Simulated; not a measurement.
A set of 12 reactions (ligand exchange), with CCSD(T)/CBS values in kJ/mol:

| reaction | ΔE |
| --- | --- |
| `CO[SiH2][SiH2]N` + CH₃SH → `CS[SiH2][SiH2]N` + CH₃OH | 18.2 |
| `C#C[SiH2][GeH3]` + NH₃ → `N[SiH2][GeH3]` + `C#C` | -0.8 |
| `B[SiH2]N[SiH2]F` + `BO` → `BO[SiH2]B` + `N[SiH2]F` | -34.1 |
| `N[SiH2][SiH3]` + `CO[SiH2]S` → `CO[SiH2]S[SiH3]` + `N[SiH3]` | -72.6 |
| `[CH3][GaH][CH2]Br` + CH₃NH₂ → `C[NH][GaH][CH3]` + `CBr` | -55.9 |
| `[F][AlH][CH2][SiH3]` + HBr → `[SiH3][CH2][AlH][Br]` + H–F | 16.5 |
| `[OH][GeH]([F])[GeH3]` + HCl → `[F][GeH]([Cl])[GeH3]` + H₂O | -40.9 |
| `CB(S)O[SiH3]` + CH₃OH → `COB(S)O[SiH3]` + CH₄ | -127.2 |
| `FB(Cl)Cl` + H₂S → `FB(S)Cl` + HCl | 10.6 |
| `C[C](=N)[SnH3]` + `CC(=O)O` → `CC(=O)[O][SnH3]` + `CC=N` | -71.2 |
| `CBCF` + `CNC` → `CBN(C)C` + `CF` | -150.3 |
| `C/N=C(\C)[SiH3]` + `CC(F)S` → `CC(F)S[SiH3]` + `C/C=N/C` | -76.3 |

Gas-phase electronic energies from the program, PBE0-D4/def2-TZVP geometries. CBS: MP2 limit from def2 TZ/QZ plus the TZ coupled-cluster correction, frozen cores. This one scheme is used for every species. Double bonds are as drawn, so ΔE can hold a change between cis and trans. DFT in def2-TZVPP. B3LYP here is the variant with VWN-RPA as its local correlation; programs differ in this. Elements past krypton have def2 core potentials. For Br, Ga, Ge, Sn outer-core shells are correlated without core-valence functions, which leaves a few kJ/mol of doubt a bond. Scalar relativity is left out up to krypton. Each species was taken in one conformer, which may not be the lowest. Close contacts that the SMILES don't draw, and that count in the energies: Br···Ga 2.83 Å in `[CH3][GaH][CH2]Br`; Sn···O 2.65 Å in `CC(=O)[O][SnH3]`.

Question: Give the mean, mean absolute and largest difference (level minus CCSD(T)/CBS, kJ/mol) for: PBE-D4, PBE0-D4, B3LYP-D4, ωB97X-V, PBE, r2SCAN, PBE0, B3LYP, HF/def2-TZVPP, MP2/def2-TZVPP, CCSD/def2-TZVPP, CCSD(T)/def2-TZVPP, HF/def2-QZVPP, SCS-MP2/def2-QZVPP. (Estimate.)

Answer: the program gave:
```json
{"level": "PBE-D4", "mean": "2.9", "mean absolute": "5.6", "largest": "12.3"}
{"level": "PBE0-D4", "mean": "1.2", "mean absolute": "4.8", "largest": "8.4"}
{"level": "B3LYP-D4", "mean": "0.8", "mean absolute": "3.2", "largest": "9.0"}
{"level": "ωB97X-V", "mean": "1.6", "mean absolute": "3.2", "largest": "8.4"}
{"level": "PBE", "mean": "3.9", "mean absolute": "5.7", "largest": "16.8"}
{"level": "r2SCAN", "mean": "1.6", "mean absolute": "2.9", "largest": "7.2"}
{"level": "PBE0", "mean": "2.1", "mean absolute": "4.2", "largest": "12.0"}
{"level": "B3LYP", "mean": "2.4", "mean absolute": "6.7", "largest": "15.0"}
{"level": "HF/def2-TZVPP", "mean": "-1.7", "mean absolute": "10.8", "largest": "-32.6"}
{"level": "MP2/def2-TZVPP", "mean": "-0.6", "mean absolute": "3.3", "largest": "-8.4"}
{"level": "CCSD/def2-TZVPP", "mean": "1.7", "mean absolute": "3.5", "largest": "8.9"}
{"level": "CCSD(T)/def2-TZVPP", "mean": "1.7", "mean absolute": "2.9", "largest": "5.5"}
{"level": "HF/def2-QZVPP", "mean": "-1.7", "mean absolute": "11.6", "largest": "-33.7"}
{"level": "SCS-MP2/def2-QZVPP", "mean": "-0.8", "mean absolute": "3.2", "largest": "-7.5"}
```

The largest T1 diagnostic in the set is 0.016, for `CC(=O)[O][SnH3]` (customary mark 0.02).

CCSD(T)/CBS is a level of theory with its own doubt, and the functionals carry their triple-zeta basis error, so these figures describe this set and don't rank the functionals.

Wall-clock times of runs on species here (2 to 15 atoms): PBE-D4/def2-TZVPP single point (46 runs), 0.2 to 7 s each on 2 to 4 threads, plus one NVIDIA H100 GPU for 2 of the runs; B3LYP-D4/def2-TZVPP single point (46 runs), 0.25 to 11 s each on 2 to 4 threads, plus one NVIDIA H100 GPU for 2 of the runs; wB97X-V/def2-TZVPP single point (46 runs), 0.4 to 16 s each on 2 to 4 threads, plus one NVIDIA H100 GPU for 2 of the runs; CCSD(T)/def2-TZVPP single point (46 runs), 0.25 s to 6.6 min each on 2 to 4 threads, plus one NVIDIA H100 GPU for 5 of the runs; MP2/def2-QZVPP single point (30 runs), 4.9 to 46 s each on 2 to 4 threads, plus one NVIDIA H100 GPU for 3 of the runs; PBE0-D4/def2-TZVP vibrational analysis (37 runs), 0.8 s to 4.3 min each on 2 to 4 threads, plus one NVIDIA H100 GPU for 2 of the runs. They ran on various AMD EPYC, Arm Neoverse and Intel Xeon processors (where recorded). Some hosts and some GPUs were shared, and the program was a development build.
